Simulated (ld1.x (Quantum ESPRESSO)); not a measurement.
dysprosium (Dy): TM pseudisation with PBE, scalar-relativistic reference atom.

| Quantity | Value |
| --- | --- |
| Element | dysprosium |
| Generator | ld1.x (Quantum ESPRESSO) 7.5 |
| Type | norm-conserving Troullier–Martins (Kleinman–Bylander form) |
| Functional | PBE |
| Relativity | scalar-relativistic |
| Frozen core | [Xe] |
| Valence charge | 12 |
| Reference configuration | 4f10 5d0 6s1.5 6p0.5 |
| Partial waves | 6s (bound): rc 3.35 bohr; 5d (bound, empty): rc 3.75 bohr; 4f (bound): rc 1.20 bohr; 6p (bound): rc 3.50 bohr |
| Local potential | the p channel |
| Core correction | none |

All-electron outer shells of the reference configuration (PBE, scalar-relativistic, ld1.x):

| shell | level (eV) | outermost node (bohr) | outermost maximum (bohr) |
| --- | --- | --- | --- |
| 5s | -49.68 | 0.63 | 1.16 |
| 5p | -26.10 | 0.67 | 1.33 |
| 6s | -4.17 | 1.57 | 3.44 |
| 4f | -3.84 | – | 0.54 |
| 5d | -1.70 | 0.76 | 2.09 |
| 6p | -1.49 | 1.92 | 4.76 |

Is a potential produced?

No. ld1.x (Quantum ESPRESSO) 7.5 stopped with "run_pseudo: Errors in PS-KS equation": the pseudo-atom solver did not find the valence states with the expected number of nodes, which is the usual sign of a ghost state.

Cost: the run behind this lasted 0.64 s of wall time on one thread (processor not recorded).
